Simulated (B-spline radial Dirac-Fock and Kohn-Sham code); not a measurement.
**Ionisation of each subshell: U⁴¹⁺**

System: uranium as U⁴¹⁺ in the configuration 1s2 2s2 2p6 3s2 3p6 3d10 4s2 4p6 4d10 4f5; nuclear rms radius 5.8571 fm (A = 238).

Input of the calculation (task.json; shells as n, l, electrons):

```json
{"items": [{
  "Z": 92,
  "q": 41,
  "cfg": [[1, 0, 2], [2, 0, 2], [2, 1, 6], [3, 0, 2], [3, 1, 6], [3, 2, 10], [4, 0, 2], [4, 1, 6], [4, 2, 10], [4, 3, 5]],
  "A": 238,
  "rrms": 5.8571,
  "do": ["binding"]
}]}
```

Run with: `python xray_run.py task.json out`

The computed values come from a radial atomic solver: relaxed Dirac-Fock hole states (ΔSCF) with Breit and QED corrections and a finite nucleus. Correlation energy is missing from these numbers. Energies are counted from the vacuum level.

All terms are in eV, carry their sign (relaxation lowers the binding energy) and add up to the binding energy; ⟨r⟩ is the mean radius of the orbital in the initial state.

```
subshell  −ε (Koopmans)  relaxation    Breit  self-energy  vacuum polarisation  binding energy  ⟨r⟩ (bohr)
      1s       118115.7      -78.85  -480.16      -341.35                85.16        117300.5       0.014
      2s        23604.6      -37.69   -60.45       -55.82                13.41         23464.1       0.057
   2p1/2        22796.0      -43.35   -99.51        -4.91                 1.57         22649.8       0.046
   2p3/2        18963.7      -37.45   -53.69        -5.16                -0.39         18867.0       0.056
      3s         7262.8      -13.75   -12.66       -13.27                 3.17          7226.3       0.146
   3p1/2         6898.2      -15.06   -20.83        -1.54                 0.42          6861.2       0.138
   3p3/2         5996.7      -12.63   -10.78        -1.42                -0.11          5971.8       0.155
   3d3/2         5425.9      -15.50    -9.39         0.79                -0.13          5401.7       0.134
   3d5/2         5244.3      -14.64    -6.41         0.33                -0.12          5223.4       0.139
      4s         2979.9       -2.65    -3.66        -3.92                 0.94          2970.6       0.308
   4p1/2         2813.5       -2.82    -5.87        -0.44                 0.13          2804.5       0.304
   4p3/2         2548.1       -2.20    -2.92        -0.42                -0.03          2542.5       0.333
   4d3/2         2282.7       -2.48    -2.37         0.21                -0.04          2278.0       0.324
   4d5/2         2231.0       -2.26    -1.53         0.08                -0.03          2227.2       0.333
      4f         1909.8       -2.79    -0.39         0.16                -0.03          1906.7       0.310
```

For the deepest level, K (1s), the Breit terms make up -0.409 % of the binding energy, QED -0.218 % and orbital relaxation -0.067 %.

Spin-orbit splittings: 2p 3782.8 eV, 3p 889.5 eV, 3d 178.2 eV, 4p 261.9 eV, 4d 50.78 eV.

Going to the tabulated ground configuration of the next ion removes an electron from N6,7 (4f), computed at 1906.7 eV. NIST lists 1910 ± 100 eV as the ionisation energy of this species (theoretical), +3.26 eV from the computed value, within the stated uncertainty.
